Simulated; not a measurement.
Ta II, configuration [Kr] 4d10 4f14 5s2 5p5.5 5d3 6s1.5 (fractional occupations, a model configuration). Calculated with a radial shooting solver on a logarithmic mesh with Libxc functionals: non-relativistic Kohn-Sham, PBE, spin-unpolarised, spherical densities, point nucleus; relativity is left out, which matters for an element this heavy.

Radial electron density D(r) = 4 pi r^2 rho(r):

r (bohr)   D(r) (e/bohr)
0.000689           1.502
0.0008085          2.032
0.0009413          2.701
0.001105           3.632
0.001286           4.794
0.001509           6.390
0.001757           8.353
0.002062           11.00
0.0024             14.19
0.002816           18.40
0.003279           23.31
0.003848           29.54
0.004479           36.53
0.005257           44.94
0.006169           54.23
0.007181           63.51
0.008427           73.16
0.009811           81.46
0.01151            88.38
0.0134             92.44
0.01573            93.62
0.01831            91.99
0.02149            88.57
0.02502            85.69
0.02936            85.66
0.03417            90.43
0.0401             100.8
0.04706            114.2
0.05479            125.0
0.0643             129.3
0.07485            124.7
0.08784            113.9
0.1023             105.3
0.12               104.9
0.1397             112.2
0.1639             118.3
0.1908             112.5
0.224              92.87
0.2628             71.19
0.306              61.97
0.3591             66.28
0.418              72.91
0.4905             70.15
0.5711             56.69
0.6701             38.88
0.7801             25.85
0.9155             18.32
1.066              14.71
1.251              11.71
1.456              8.633
1.709              5.605
2.005              3.412
2.334              2.173
2.739              1.443
3.189             0.9883
3.742             0.6060
4.357             0.3257
5.113             0.1377
5.952            0.04809
6.985            0.01179
8.131           0.002225
9.542          0.0002589

D(r) has 4 maxima, at r = 0.0154, 0.0638, 0.167, 0.439 bohr, and minima at 0.0273, 0.112, 0.311 bohr, inside which lie 1.96, 11.46, 30.11 electrons.

Run time: the calculation behind this took 0.23 s of wall time on one thread (processor not recorded).
